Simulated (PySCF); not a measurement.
# Calibrating a computed vertical ionisation energy

Computed at ωB97X-D3(BJ)/ma-def2-TZVP // PBE0-D3(BJ)/def2-SVP with PySCF (density fitting, grid level 2).

| molecule | computed / eV | measured / eV |
| --- | --- | --- |
| `C=P(C)(C)C` (C4H11P) | 6.82 | 6.81 |
| `C=C(C)P` (C3H7P) | 9.69 | 9.50 |
| methoxyethane, `CCOC` (C3H8O) | 9.87 | ? |
| allyl alcohol, `C=CCO` (C3H6O) | 9.95 | 10.22 |
| thioacetic acid, `CC(=O)S` (C2H4OS) | 10.18 | 10.06 |
| 2,3-dihydrothiophene 1,1-dioxide, `O=S1(=O)C=CCC1` (C4H6O2S) | 10.45 | 10.28 |
| trimethyl phosphate, `COP(=O)(OC)OC` (C3H9O4P) | 10.91 | 10.82 |

Q: Fit a straight line to the complete rows and predict the measured value of methoxyethane, `CCOC` (C3H8O).

A: measured = 0.136 + 0.9806·computed (6 points, rms 0.15 eV, correlation 0.993). At 9.87 this gives 9.81 eV; the measured value is 9.77 eV, so the fit is off by 0.04.

Measured values: NIST Chemistry WebBook, evaluated or the median of agreeing entries.

(methoxyethane) Hardware: 1 thread of Arm Neoverse V1, shared with other jobs. Command: `OMP_NUM_THREADS=1 python redox_run.py task.json out`. Structures, frequencies and single points: 8.4 min.
